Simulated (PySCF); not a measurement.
Structure from 2D NMR

Compound of formula C8H11NSi. Correlations simulated from computed shifts and the bond graph:

HSQC (one-bond C–H):
```tsv
δH	δC
8.73	152.7
7.91	142.3
7.79	120.2
7.71	151.3
7.19	125.9
2.39	23.5
```

COSY cross peaks (H two or three bonds apart, from the bond graph; peaks can be absent where the dihedral angle is near 90°):
```tsv
δH	δH
8.73	7.19
7.91	7.79
7.91	7.19
7.71	2.39
```

HMBC (two and three bonds, from the bond graph):
```tsv
δH	δC
8.73	164.3, 142.3, 125.9
7.91	164.3, 152.7, 125.9, 120.2
7.79	164.3, 144.9, 142.3, 125.9
7.71	164.3, 144.9, 23.5
7.19	152.7, 142.3, 120.2
4.52	164.3, 151.3, 144.9
2.39	151.3, 144.9
```

Carbons without hydrogens: δ 164.3, 144.9.

- GIAO PBE0/pcSseg-1 shieldings
- GFN2-xTB geometry
- run in PySCF 2.14
- no solvent, non-relativistic Hamiltonian, one conformer, one averaged value for each set of equivalent atoms

References, each an isolated molecule treated in the same way: 1H (σ = 31.72 ppm) and 13C (σ = 186.93 ppm) against TMS.

Exchangeable hydrogens are left out of these lists.

Which molecule is this?

## Answers

`InChI=1S/C8H11NSi/c1-2-8(10)7-5-3-4-6-9-7/h2-6H,1,10H3/b8-2-`.

Numbering as in the mapped SMILES `[CH3:1]/[CH:2]=[C:3](\[SiH3:4])[c:5]1[cH:6][cH:7][cH:8][cH:9][n:10]1`. Hydrogens are named by the atom that carries them.

1. δC 164.3 is C5, a substituted aromatic carbon next to a ring nitrogen.
2. δC 152.7 is C9, an aromatic CH next to a ring nitrogen (δH 8.73).
3. δC 151.3 is C2, an alkene CH (δH 7.71).
4. δC 144.9 is C3, a fully substituted alkene carbon.
5. δC 142.3 is C7, an aromatic CH (δH 7.91).
6. δC 125.9 is C8, an aromatic CH (δH 7.19).
7. δC 120.2 is C6, an aromatic CH (δH 7.79).
8. δC 23.5 is C1, an allylic methyl carbon (δH 2.39).
9. HMBC from δH 8.73 reaches the proton-free carbon C5.
10. HMBC from δH 7.91 reaches the proton-free carbon C5.
11. HMBC from δH 7.79 reaches the proton-free carbons C5, C3.
12. HMBC from δH 7.71 reaches the proton-free carbons C5, C3.
13. COSY links 8.73–7.19, 7.91–7.79, 7.91–7.19, 7.71–2.39.

The shifts were computed for this structure.

Shifts are as computed. Against solution values, carbons near 30 ppm lie about +3 ppm off and those near 130 ppm about +5 ppm. Of 1211 compounds with measured shifts, 218 miss one by over three times the rms of a fit or turn the order of signals round; such compounds aren't used in these exercises.

Time and hardware: the PBE0/pcSseg-1 NMR shielding run behind this (21 atoms in its input) needed 3.4 min of wall time on one thread of Intel Xeon at 2.5 GHz, with a peak memory of 0.97 GiB. The host was shared with other jobs.
